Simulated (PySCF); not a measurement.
Geometry (Å), X unknown:
```csv
atom,x,y,z
X1,0.01,-0.03,0.04
Cl2,0.11,0.00,2.38
O3,1.83,-0.20,-0.68
C4,2.71,-1.17,-0.18
H5,2.78,-1.17,0.92
H6,3.71,-0.95,-0.59
H7,2.43,-2.19,-0.51
O8,-0.80,1.64,-0.58
C9,-0.35,2.89,-0.12
H10,-0.31,2.95,0.99
H11,-1.06,3.66,-0.47
H12,0.65,3.15,-0.51
O13,-1.07,-1.54,-0.56
C14,-2.39,-1.71,-0.11
H15,-2.47,-1.73,1.00
H16,-2.76,-2.67,-0.49
H17,-3.07,-0.92,-0.48
```

Total charge 0, multiplicity 1, PBE0-D3(BJ)/def2-SVP geometry.

GIAO shieldings of the other atoms, PBE0, x2c-TZVPall-2c with free s on X and pcSseg-1 elsewhere, two-component X2C with screened spin–orbit coupling, gas phase (PySCF).

```json
{"atoms": "O3/O8/O13", "spin-free (ppm)": "276.8", "with spin–orbit (ppm)": "279.9"}
{"atoms": "C4/C9/C14", "spin-free (ppm)": "127.1", "with spin–orbit (ppm)": "127.8"}
{"atoms": "H5/H6/H7/H10/H11/H12/H15/H16/H17", "spin-free (ppm)": "27.36", "with spin–orbit (ppm)": "27.33"}
```

The difference holds spin–orbit coupling.

Problem. What is X, and roughly what is its own shielding with spin–orbit coupling?

Solution. X is tin (Sn); σ = 3705 ppm at X1. The compound is SMILES C[O][Sn]([Cl])([O]C)[O]C, C$_{3}$H$_{9}$ClO$_{3}$Sn.

Run times: of two timed runs behind this (inputs of 17 atoms), the shorter took 2 min of wall time and the longer 6.3 min, on one thread of Arm Neoverse V1. The hosts were shared with other jobs.
